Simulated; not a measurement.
FH$_{4}$N$_{2}$Si (`[NH][SiH](N)F`) radical. Charge 0, multiplicity 2.

Z-matrix (Å, degrees):
```
Si
N 1 1.693
F 1 1.601 2 112.9
N 1 1.736 2 109.9 3 120.5
H 1 1.474 2 108.0 3 -118.3
H 2 1.005 1 124.8 3 -70.4
H 2 1.005 1 122.2 3 112.2
H 4 1.022 1 115.2 2 -72.9
```

(1) List the harmonic frequencies (cm⁻¹, unscaled) at PBE0-D4/def2-TZVP. (An estimate is asked.)

(2) Is this a minimum?

(3) Give the ideal-gas thermochemistry at 298.15 K and 1 bar (rigid rotor, harmonic oscillator; point group C1, symmetry number 1).

## Answers

(1) The program gave: 133, 209, 254, 272, 324, 340, 689, 723, 833, 856, 878, 903, 950, 1577, 2286, 3499, 3628, 3727.

(2) Yes, all 18 modes are real.

(3) Zero-point energy 132.1 kJ/mol; H(298) − E = 151.0 kJ/mol; entropy 324.6 J/(mol·K), of which translation 163.4, rotation 104.8, vibration 50.7, electronic 5.8; G(298) − E = 54.2 kJ/mol.

Wall times of runs on this molecule (8 atoms): PBE0-D4/def2-TZVP relaxation, 1.8 min; PBE0-D4/def2-TZVP vibrational analysis, 3.8 min. They ran on 2 threads (processor not recorded). The program was a development build.
